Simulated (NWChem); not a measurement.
AlNH4OF2; SMILES of its parts N.[OH][Al]([F])[F]

```xyz
9

Al    -0.0528     0.0869     0.2395
F      1.2431    -0.6844     1.0026
F     -1.5730    -0.4223     0.7748
O      0.1433     1.7149    -0.3125
H      0.1597     2.4684     0.2950
N      0.0199    -0.7364    -1.5986
H     -0.8487    -1.2360    -1.8334
H      0.8087    -1.3899    -1.6988
H      0.1461     0.0378    -2.2673
```
Atoms are numbered in this order, from 1.

Results from NWChem. Pople sets run with spherical d functions. Geometry: optimised at PBE-D3(BJ)/def2-SVP.

| atom | ESP charge (e) | Mulliken charge (e) |
|---|---|---|
| Al1 | 1.401 | 1.55 |
| F2 | -0.570 | -0.62 |
| F3 | -0.570 | -0.62 |
| O4 | -0.999 | -0.98 |
| H5 | 0.453 | 0.46 |
| N6 | -0.690 | -1.11 |
| H7 | 0.315 | 0.43 |
| H8 | 0.317 | 0.43 |
| H9 | 0.343 | 0.45 |

Question: Find the dipole moment that each set of point charges gives, and compare with the Hartree-Fock/6-31G* density's own.

Answer: 
1. μ = Σ q r × 4.8032 D/(e Å). ESP charges give (0.33, -0.73, -4.91) D, of length 4.98 D.
2. Mulliken charges give (0.39, -0.09, -5.09) D, of length 5.1 D.
3. The density's dipole is 4.87 D: the ESP set is off by 0.11 D in length and the Mulliken set by 0.2 D. ESP charges are fitted to the potential outside the molecule; Mulliken charges are a partition of the basis functions.
